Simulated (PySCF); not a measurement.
**NMR problem set**

Computational details: geometry from GFN2-xTB, NMR shieldings at PBE0/pcSseg-1/GIAO, in PySCF (relativity neglected, rapidly exchanging positions averaged, one computed conformer, isolated molecule).

Shifts are taken against calculated references (same method and geometry level): 1H (σref 31.72) and 13C (σref 186.93) vs TMS. Splittings of carbon signals by F and P are missing where no couplings were computed. Where no couplings were computed, multiplicities follow the n + 1 count of equivalent neighbours, and m marks all less simple cases (inequivalent or close neighbours, rings, F or P nearby). Shifts are as computed. Against solution values, carbons near 30 ppm lie about +3 ppm off and those near 130 ppm about +5 ppm. Of 1211 compounds with measured shifts, 218 miss one by over three times the rms of a fit or turn the order of signals round; such compounds aren't used in these exercises.

(1) C6H13FNP. 1H NMR (400 MHz, computed): δ 2.92 (m, 6H), 2.62 (m, 1H), 1.14 (d, 6H). 13C{1H} NMR (computed): δ 208.5 (C), 44.7 (CH3), 39.0 (CH), 23.0 (CH3). Give a structure.

(2) C7H8NP. 1H NMR (400 MHz, computed): δ 7.93 (m, 1H), 7.15 (m, 1H), 4.72 (d, 2H), 2.62 (m, 3H), 1.87 (t, 1H). 13C{1H} NMR (computed): δ 160.8 (CH), 153.3 (C), 132.0 (CH), 84.0 (C), 81.7 (CH), 43.5 (CH2), 18.1 (CH3). What is it?

Answers

(1) `CN(/P=C(/C(C)C)F)C`. 4 carbon signals for 6 carbons: some carbons are equivalent by symmetry or fast rotation. Carbon types of the structure: 1 × C, 1 × CH, 4 × CH3, which accounts for all hydrogens. δC 208.5: carbon double-bonded to a heavier main-group atom. δC 39.0: sp3 CH; aliphatic region, no heteroatom directly attached. δC 23.0: methyl carbon; aliphatic region, no heteroatom directly attached. δH 2.92: hydrogen on a methyl carbon bonded to N; its carbon carries N, hence the downfield position.

The data come from this structure; uniqueness wasn't tested.

(2) SMILES n1(CC#C)cpc(C)c1. 7 carbon signals for 7 carbons: no two carbons are equivalent. Carbon types of the structure: 2 × C, 3 × CH, 1 × CH2, 1 × CH3, which accounts for all hydrogens. δC 160.8, 132.0: aromatic CH next to a ring nitrogen. δC 153.3: substituted aromatic carbon. δC 84.0: alkyne carbon; the triple bond shields along its axis, which puts it between sp3 and sp2 carbons. δC 81.7: terminal alkyne carbon; the triple bond shields along its axis, which puts it between sp3 and sp2 carbons.

This is the structure that produced the data.

Run times: of two timed runs behind this (PBE0/pcSseg-1 NMR shielding; inputs of 17 to 22 atoms), the shorter needed 43 s of wall time and the longer 93 s, on one thread of Arm Neoverse V2 (where recorded). Some hosts were shared, so the times are rough.
